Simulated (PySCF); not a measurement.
A mixed set of molecules. Computed, not measured: PySCF 2.14.0, density-fitted response routines, TDDFT CAM-B3LYP/def2-SVPD, vertical, gas phase, core orbitals frozen in the response. Geometries: GFN2-xTB; one conformer of each isolated species. Triplets are in the Tamm–Dancoff approximation. 'Strongest' means the level of largest summed f among the lowest 8 singlets; it needn't be the same kind of state in each.

Question: Rank by computed energy of the strongest computed level, lowest first.
A. `C=CC[SiH2]F`
B. `F[SiH]1CCC1`
C. `F[C@@H]1C[C@H]1[SiH3]`
D. `C=C[C@H](F)[SiH3]`
E. `CN[SiH](N)NC`
F. `F[C@H]1CC[SiH2]1`

Answer: D (6.62 eV), E (7.11 eV), A (7.46 eV), B (7.76 eV), F (8.16 eV), C (8.58 eV).

| SMILES | strongest (eV) | T1 (eV) | S1 (eV) | f (strongest) | LUMO (eV) | HOMO (eV) | S1 mainly |
| --- | --- | --- | --- | --- | --- | --- | --- |
| C=C[C@H](F)[SiH3] | 6.62 | 4.25 | 6.62 | 0.32 | 0.75 | -8.79 | H→L (92%) |
| CN[SiH](N)NC | 7.11 | 5.80 | 6.02 | 0.05 | 1.28 | -7.91 | H→L (53%) |
| C=CC[SiH2]F | 7.46 | 4.34 | 6.58 | 0.21 | 0.75 | -8.78 | H→L (91%) |
| F[SiH]1CCC1 | 7.76 | 6.76 | 7.14 | 0.09 | 1.25 | -9.44 | H→L (83%) |
| F[C@H]1CC[SiH2]1 | 8.16 | 6.08 | 6.72 | 0.06 | 0.83 | -9.18 | H→L (78%) |
| F[C@@H]1C[C@H]1[SiH3] | 8.58 | 7.50 | 7.76 | 0.04 | 1.21 | -9.50 | H→L (68%) |

H and L stand for HOMO and LUMO.

- `C=C[C@H](F)[SiH3]`: Löwdin shares by element: HOMO carbon 70%, silicon 10% (atoms not listed hold the other 20%); LUMO carbon 60%, silicon 12% (atoms not listed hold the other 27%).
- `CN[SiH](N)NC`: Löwdin shares by element: HOMO nitrogen 64% or more, carbon 9% or more, silicon 6% (atoms not listed hold the other 22%); LUMO silicon 24%, hydrogen 17% or more, carbon 16% or more (atoms not listed hold the other 44%).
- `C=CC[SiH2]F`: Löwdin shares by element: HOMO carbon 77%, silicon 7% (atoms not listed hold the other 16%); LUMO carbon 42%, silicon 24% (atoms not listed hold the other 34%).
- `F[SiH]1CCC1`: Löwdin shares by element: HOMO carbon 55% or more, silicon 21%, fluorine 5% (atoms not listed hold the other 19%); LUMO silicon 24%, carbon 23% or more, hydrogen 10% or more (atoms not listed hold the other 44%).
- `F[C@H]1CC[SiH2]1`: Löwdin shares by element: HOMO carbon 38% or more, fluorine 21%, silicon 20% (atoms not listed hold the other 21%); LUMO silicon 32%, hydrogen 22% or more, carbon 12% or more (atoms not listed hold the other 33%).
- `F[C@@H]1C[C@H]1[SiH3]`: Löwdin shares by element: HOMO carbon 61%, fluorine 19% (atoms not listed hold the other 20%); LUMO silicon 44%, hydrogen 22% or more (atoms not listed hold the other 33%).

Without π bonds the low states are Rydberg-like; a valence basis with one diffuse set may place them up to an eV too high.

Run times: 6 timed runs behind this (TDDFT CAM-B3LYP/def2-SVPD; inputs of 12 to 17 atoms) needed 20 to 88 s of wall time each (median 37 s), on one thread of various Arm Neoverse processors. The hosts were shared with other jobs.
